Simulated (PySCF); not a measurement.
These are B3LYP-D3(BJ)/def2-TZVP // BP86-D3(BJ)/def2-SVP (PySCF) values and carry that method's errors. Isolated molecules, 0 K electronic values unless said otherwise. One relaxed conformer stands for a flexible species; it need not be the lowest. B3LYP has the VWN-RPA correlation part, as in Gaussian. 

Reference species: [Mo(CO)6] (neutral, multiplicity 1).

The HOMO is -7.20 eV and the HOMO–LUMO gap comes out as 4.91 eV.

Changed species: [Mo(CO)5(O(CH3)2)] (L = O(CH3)2; the reference has L = CO).

Q: Predict the effect on the HOMO and HOMO–LUMO gap.

A: the HOMO rises by 0.95 eV, to -6.25 eV; the HOMO–LUMO gap falls by 1.06 eV, to 3.85 eV.
